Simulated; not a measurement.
A set of 12 reactions (redistribution), with CCSD(T)/CBS values in kJ/mol:

```csv
reaction,ΔE
`F[Si](F)(Cl)Cl` + `C[Si](F)(Cl)N=C=O` → `O=C=N[Si](F)(Cl)Cl` + `C[Si](F)(F)Cl`,-2.5
`[Cl][Hf]([Cl])([Cl])[Br]` + `[CH3][Ge]([CH3])([F])[F]` → `[CH3][Hf]([Cl])([Cl])[Cl]` + `[CH3][Ge]([F])([F])[Br]`,118.1
`[Cl][InH][GeH3]` + `[AlH2][I]` → `[Cl][InH][I]` + `[AlH2][GeH3]`,42.3
`FB(S)S` + `COB[SiH2][SiH3]` → `FB(S)[SiH2][SiH3]` + `COBS`,-13.8
`C=[CH][In]([Cl])[Cl]` + `[F][ZnH]` → `[F][In]([Cl])[Cl]` + `C=[CH][ZnH]`,61.8
`C=CB(C)BCl` + `N=C[SiH](N)F` → `N[SiH](F)BCl` + `C=CB(C)C=N`,-3.3
`F[CH]([SiH3])[GaH2]` + `CB([SiH3])CCl` → `F[CH]([GaH2])[SiH2]Cl` + `CB(C)[SiH3]`,-160.3
`[BH]1[SiH2][GeH2]1` + `FC1=C(S)[SiH2]1` → `F[B]1[SiH2][GeH2]1` + `SC1=C[SiH2]1`,-172.5
`CO[SiH](F)O[SiH2]F` + `CC[SiH2][SiH3]` → `CC[SiH2][SiH2]F` + `CO[SiH](F)O[SiH3]`,35.2
`[OH][Zr]([OH])([OH])[F]` + `[SiH3]C(Br)Br` → `[OH][Zr]([OH])([OH])[Br]` + `FC([SiH3])Br`,44.4
`[CH3][Ge]([OH])([OH])[OH]` + `[F][Zn][CH2]S` → `[OH][GeH]([OH])[OH]` + `C[CH](S)[Zn][F]`,56.2
`NCB(O)Cl` + `CC(C)[O][InH][NH2]` → `CC(C)OB(O)Cl` + `N[CH2][InH][NH2]`,-61.6
```

Gas-phase electronic energies from the program, PBE0-D4/def2-TZVP geometries. CCSD(T)/CBS is the MP2 limit (def2-TZVPP, def2-QZVPP) plus CCSD(T) − MP2 in def2-TZVPP, frozen cores. This one scheme is used for every species. DFT in def2-TZVPP. def2 core potentials past Kr. For Br, Ga, Ge, Hf, I, In, Zr outer-core shells are correlated without core-valence functions, which leaves a few kJ/mol of doubt a bond. Scalar relativity is left out up to krypton. One conformer a species, not always the lowest. Close contacts that the SMILES don't draw, and that count in the energies: Cl···B 2.32 Å in `CB([SiH3])CCl`.

(1) Give the mean, mean absolute and largest difference (level minus CCSD(T)/CBS, kJ/mol) for: PBE-D4, r2SCAN-D4, PBE0-D4, ωB97X-V, ωB97M-V, B2PLYP, PBE, r2SCAN, PBE0, CCSD/def2-TZVPP, MP2/def2-QZVPP, SCS-MP2/def2-QZVPP, HF/CBS(def2), MP2/CBS(def2). (An estimate is asked.)

The largest T1 diagnostic in the set is 0.018, for `[F][ZnH]` (customary mark 0.02).

CCSD(T)/CBS is a level of theory with its own doubt, and the functionals carry their triple-zeta basis error, so these figures describe this set and don't rank the functionals.

## Answers

(1) The program gave:
```
             level  mean  mean absolute  largest
            PBE-D4  -1.8            4.8     10.2
         r2SCAN-D4  -2.9            3.5    -11.1
           PBE0-D4  -2.4            3.4    -10.3
           ωB97X-V  -2.2            2.5     -6.8
           ωB97M-V  -1.8            3.2     -7.2
            B2PLYP  -1.7            2.7     -6.0
               PBE  -2.4            5.0    -10.4
            r2SCAN  -3.0            3.5    -11.4
              PBE0  -2.9            3.7    -12.2
   CCSD/def2-TZVPP  -1.1            1.8     -6.1
    MP2/def2-QZVPP   1.6            2.6      8.1
SCS-MP2/def2-QZVPP   0.6            1.9      5.7
      HF/CBS(def2)  -6.0            6.7    -26.1
     MP2/CBS(def2)   1.6            2.5      9.4
```

Wall-clock times of runs on species here (3 to 16 atoms): PBE-D4/def2-TZVPP single point (48 runs), 0.6 to 6.5 s each on 2 to 4 threads, plus one NVIDIA H100 GPU for 5 of the runs; r2SCAN-D4/def2-TZVPP single point (48 runs), 1.4 to 11 s each on 2 to 4 threads, plus one NVIDIA H100 GPU for 5 of the runs; B97M-V/def2-TZVPP single point (35 runs), 1.9 to 17 s each on 2 to 4 threads, plus one NVIDIA H100 GPU for 2 of the runs; wB97M-V/def2-TZVPP single point (48 runs), 2.6 to 28 s each on 2 to 4 threads, plus one NVIDIA H100 GPU for 5 of the runs; PBE0-D4/def2-TZVP relaxation (48 runs), 3.3 s to 2.8 min each on 2 to 4 threads, plus one NVIDIA H100 GPU for 7 of the runs; CCSD(T)/def2-TZVPP single point (44 runs), 1.6 s to 16 min each on 2 to 4 threads, plus one NVIDIA H100 GPU for 7 of the runs. They ran on various AMD EPYC, Arm Neoverse and Intel Xeon processors (where recorded). Some hosts and some GPUs were shared with other jobs. The program was a development build.
